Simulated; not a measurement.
Input for the program: U-CCSD(T)/cc-pV(T+d)Z on AlH6N (SMILES N.[AlH3]), a point of a bond scan (R = 1.118 Å). Files ending in .json are basis or fitting sets from the Basis Set Exchange.

Input:
```yaml
crystal:
  periodic: [false, false, false]
  atoms:
    - {symbol: Al, position_ang: [-0.64629367, -0.10850671, 0.47668646]}
    - {symbol: H, position_ang: [0.06707896, -0.81536488, 1.71784195]}
    - {symbol: H, position_ang: [-1.09282390, 1.41419768, 0.65274904]}
    - {symbol: H, position_ang: [-1.52516027, -1.02710612, -0.48912127]}
    - {symbol: N, position_ang: [1.00801484, 0.16923634, -0.74348094]}
    - {symbol: H, position_ang: [0.72077382, 0.66812917, -1.70135174]}
    - {symbol: H, position_ang: [1.44479821, -0.71874870, -0.97340799]}
    - {symbol: H, position_ang: [1.70493426, 0.75017962, -0.28634659]}
basis:
  gaussian:
    orbitals: cc-pV_T+d_Z.json
correlation: {method: ccsd_t, electrons: outside_noble_gas}
scf: {omitted_lower_state_checks: [cluster_reference]}
magnetization: {spin_polarized: true, initial_magnetization: 0}
```

The log:

```
WARN dft: RAYON_NUM_THREADS=1 ignored (pool sized by the plan → 1); use --threads N
Functional definition: HF
these checks for a lower state are left out or cut short: cluster_reference
integrals: 0.61 GiB planned
860 factors; integrals over basis functions are off by at most 1.4e-3 eV
mean field: 0.41 GiB planned
mean field evaluation 1: about -8158.9952 eV, gradient 1.8e1 eV
mean field evaluation 2: about -8159.0004 eV, gradient 1.8e1 eV
mean field evaluation 4: about -8160.6235 eV, gradient 1.8e0 eV
mean field evaluation 8: about -8160.6485 eV, gradient 5.8e-4 eV
mean field -8160.64846981 eV, -299.8982997794 hartree, gradient 3.5e-6 eV, S^2 0.000000; 0 other end points of the search recorded, 0 dependent functions left out
6 core orbitals not correlated
reference -8160.64846981 eV, -299.8982997794 hartree; 7, 7 occupied and 140, 140 virtual orbitals, 860 factors
second order -9.17702946 eV of doubles, -0.00000000 eV of singles
coupled cluster: 1.46 GiB planned
cycle   1  -9.78392800 eV  change   -6.1e-1 eV  update   6.5e-2
cycle   2  -10.09830660 eV  change   -3.1e-1 eV  update   2.1e-2
cycle   3  -10.12527262 eV  change   -2.7e-2 eV  update   6.0e-3
cycle   4  -10.12507772 eV  change    1.9e-4 eV  update   1.8e-3
cycle   5  -10.12505317 eV  change    2.5e-5 eV  update   4.9e-4
cycle   6  -10.12489468 eV  change    1.6e-4 eV  update   1.5e-4
cycle   7  -10.12486077 eV  change    3.4e-5 eV  update   4.3e-5
cycle   8  -10.12486275 eV  change   -2.0e-6 eV  update   1.4e-5
perturbative correction -0.28507570 eV, -0.0104763389 hartree
Total energy: -8171.05840826 eV, -300.2808579614 hartree
Checks for a lower state left out: cluster_reference
```

The calculation finished and met its thresholds.

Cost: roughly 20 core-seconds.
